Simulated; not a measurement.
Ac+, 88 electrons, occupied as [Rn] 7s2.

All-electron calculation, scalar-relativistic Kohn-Sham, Slater X-alpha with alpha = 0.667, spin-polarised, spherical densities, finite nucleus; Fermi nuclear charge, rms radius 5.6697 fm. Program: a radial shooting solver on a logarithmic mesh with Libxc functionals.

Energy parts (eV):
| part | energy |
|---|---|
| total | -698492.75 |
| kinetic | 809919.45 |
| electron-nucleus | -1758350.16 |
| Hartree | 261428.89 |
| exchange | -11490.92 |

Orbitals (lengths in bohr, moments of r in powers of bohr; <r^-3> diverges for s and p1/2; r(90%) holds 90 % of the orbital's charge):
\begin{tabular}{lrrrrrr}
orbital & occ. & eigenvalue (eV) & <r^-3> & <1/r> & <r> & r(90%) \\ \hline
1s & 2 & -106913.9 & - & 115.6 & 0.01434 & 0.0265 \\
2s & 2 & -19745.07 & - & 27.23 & 0.06025 & 0.0940 \\
2p & 6 & -16599.57 & 41270 & 23.15 & 0.05564 & 0.0910 \\
3s & 2 & -4927.609 & - & 10.06 & 0.1554 & 0.228 \\
3p & 6 & -4046.271 & 9878 & 8.905 & 0.1588 & 0.238 \\
3d & 10 & -3238.359 & 1131 & 8.295 & 0.1443 & 0.223 \\
4s & 2 & -1227.357 & - & 4.379 & 0.3381 & 0.484 \\
4p & 6 & -938.8799 & 2550 & 3.882 & 0.3628 & 0.524 \\
4d & 10 & -634.2935 & 263.8 & 3.505 & 0.3776 & 0.559 \\
4f & 14 & -306.3584 & 57.69 & 3.153 & 0.3788 & 0.591 \\
5s & 2 & -268.0056 & - & 1.946 & 0.7141 & 1.01 \\
5p & 6 & -180.6261 & 574.7 & 1.681 & 0.8048 & 1.15 \\
5d & 10 & -85.7531 & 46.70 & 1.371 & 0.9618 & 1.41 \\
6s & 2 & -46.4558 & - & 0.8211 & 1.596 & 2.27 \\
6p & 6 & -25.8725 & 90.70 & 0.6562 & 1.963 & 2.83 \\
7s & 2 & -8.5257 & - & 0.3156 & 3.977 & 5.70 \\
\end{tabular}

The highest occupied level is 7s at -8.526 eV. Summed over all electrons, <r^2> = 88.74 bohr^2, which gives a Langevin (diamagnetic) susceptibility term of -70.3 x 10^-6 cm^3/mol. The electron density at the nucleus is 5.287e+06 e/bohr^3 (large components only). For comparison, the ionisation energy in NIST's Atomic Spectra Database is 11.75 eV (semi-empirical). In exact Kohn-Sham theory the highest level is minus the ionisation energy, but local and semilocal functionals leave it too shallow, through self-interaction and a potential that decays too fast; potentials with the right tail come closer. The density falls to 0.001 e/bohr^3 at r = 5.16 bohr.

Beside tabulated values, note that scalar-relativistic runs lack spin-orbit coupling.

Run time: the run behind this took 0.29 s of wall time on one thread (processor not recorded).
